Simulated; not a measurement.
Results of a calculation; reference values are marked as such.
Problem. Coulomb parameter of the 5d shell of the osmium ion Os3+ in the model configuration [Xe] 4f14 5d3 6p2, as a second difference U = [E(n + 1) + E(n - 1) - 2 E(n)] / (1)^2 with all orbitals relaxed. "Bare": the charge of the atom changes with n. "Screened": the 6p shell takes up the change at fixed total charge, which measures U(5d,5d) + U(6p,6p) - 2 U(5d,6p). Level of theory: Dirac Kohn-Sham, BLYP, spin-unpolarised, spherical densities, finite nucleus; open shells are shared between the two j in proportion to 2j + 1; Fermi nuclear charge, rms radius 5.4126 fm (a radial shooting solver on a logarithmic mesh with Libxc functionals). Estimate both.

Solution. U(bare) = 13.011 eV, U(screened by 6p) = 2.233 eV.

Time and hardware: 5 timed runs behind this took 0.24 s of wall time each, on one thread (processor not recorded).
